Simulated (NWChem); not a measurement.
BNH$_{6}$O$_{2}$; SMILES of its parts N.B(O)O

```xyz
10

B      0.0396    -0.2003    -0.4276
H     -0.0269    -0.0827    -1.6584
O      1.3424    -0.4478     0.0917
H      1.2801    -1.1894     0.7004
O     -0.9971    -0.9647     0.1871
H     -1.5305    -1.4069    -0.4750
N     -0.2540     1.4006     0.0970
H     -1.1192     1.7864    -0.2799
H      0.5270     1.9974    -0.1744
H     -0.3129     1.3929     1.1167
```
Atoms are numbered in this order, from 1.

All runs: NWChem. Pople sets run with spherical d functions. Structure relaxed at the PBE0/def2-SVP level. Total energies compare along this basis series because the functional is fixed.

```tsv
level	basis functions	energy (Ha)	highest occupied level (eV)	orbital gap (eV)	dipole (D)
PBE/STO-3G	26	-230.2752	-0.43	7.25	4.45
PBE/3-21G	48	-232.1833	-4.43	5.70	4.08
PBE/6-31G*	68	-233.4547	-4.90	5.64	3.88
PBE/6-31+G*	84	-233.4817	-5.61	4.64	3.81
PBE/6-311G**	108	-233.5532	-5.29	5.10	3.79
PBE/6-311++G**	130	-233.5678	-5.67	4.54	3.82
```
